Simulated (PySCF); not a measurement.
Work out the structure from these simulated measurements.

Formula: C2H7GeP.

* UV, first state: lowest singlet excitation: 5.65 eV (220 nm, f = 0.178) [TDDFT B3LYP/def2-SVPD]
* NMR, other nuclei: isotropic shieldings of nuclei other than C and H, by class: 575 (1 P), 1483 (1 Ge) ppm [GIAO KT2/pcSseg-2]
* 13C NMR: chemical shifts (computed TMS as zero) by class: 142.4 (1 C), 132.4 (1 C) ppm [GIAO KT2/pcSseg-2]
* Rotational structure: rotational constants A, B, C: 6.949, 1.894, 1.619 GHz [PBE0-D3(BJ)/def2-SVP]
* XPS: P2p3/2 136.2, C1s 290.2, C1s 290.4, P1s 2149.7 eV [ΔSCF SCAN, pcX-2 on the ionised atom, pcseg-1 elsewhere, spin-free X2C, 2p3/2 from a spin–orbit splitting computed afterwards within the 2p shell]
* Dipole: 1.22 D [B3LYP/def2-SVPD]

The electronic properties come from PySCF, for the isolated species, density fitting. Levels stand in brackets. Geometry: PBE0-D3(BJ)/def2-SVP, one conformer, isolated molecule. Relativistic effects, spin–orbit coupling among them, are left out (core-ionisation runs apart) although an element past zinc is present. NMR classes are plain means over equivalent atoms (diastereotopic ones count apart unless rotation or inversion swaps them), as if these changed places fast.

Problem. What is the compound? Reason from the data.

Solution. Numbering: `[CH2:1]=[CH:2][GeH2:3][PH2:4]`. 2 carbons fall into 2 classes; from least to most shielded: alkene CH carbon [C2] (142.4 ppm), terminal =CH2 carbon [C1] (132.4 ppm). The other shieldings belong to: 575 ppm, three-coordinate phosphorus [P4]; 1483 ppm, germanium bonded to C, P and 2 H [Ge3]. The core levels belong to: P2p3/2 136.2 eV, three-coordinate phosphorus [P4]; C1s 290.2 eV, alkene CH carbon [C2]; C1s 290.4 eV, terminal =CH2 carbon [C1]; P1s 2149.7 eV, three-coordinate phosphorus [P4]. No core level of Ge was computed. The hole state at 290.2 eV has ⟨S²⟩ = 0.82 against 0.75, so that value is less sure. S1 is mainly HOMO→LUMO (weight 0.86); the largest Löwdin shares of the orbital it empties are 0.52 on the three-coordinate phosphorus, 0.12 on the alkene CH carbon, 0.11 on the terminal =CH2 carbon and 0.10 on the germanium bonded to C, P and 2 H, of the orbital it fills 0.34 on the terminal =CH2 carbon, 0.29 on the alkene CH carbon, 0.11 on the three-coordinate phosphorus and 0.09 on the germanium bonded to C, P and 2 H. The optimised geometry has point group C1 and is an asymmetric top. Structure: `C=[CH][GeH2][PH2]`. The assignments are read from this structure; whether some other isomer fits the data as well wasn't checked. NMR values of atoms bound to Ge lack the spin–orbit term that these neighbours bring.

The values belong to the conformer `[CH2:1]=[CH:2][GeH2:3][PH2:4]`: C1–C2–Ge3–P4 -114°, H–P4–Ge3–C2 41°, H–P4–Ge3–C2 -53°.

Timing: 4 timed runs behind this (inputs of 11 atoms) took 64 to 85 s of wall time each, on one thread (processor not recorded). For example: KT2/pcSseg-2 NMR shielding, 74 s; PBE0-D3(BJ)/def2-SVP geometry optimisation, 81 s; TDDFT B3LYP/def2-SVPD, 85 s. The times give a sense of scale, and aren't a controlled comparison.
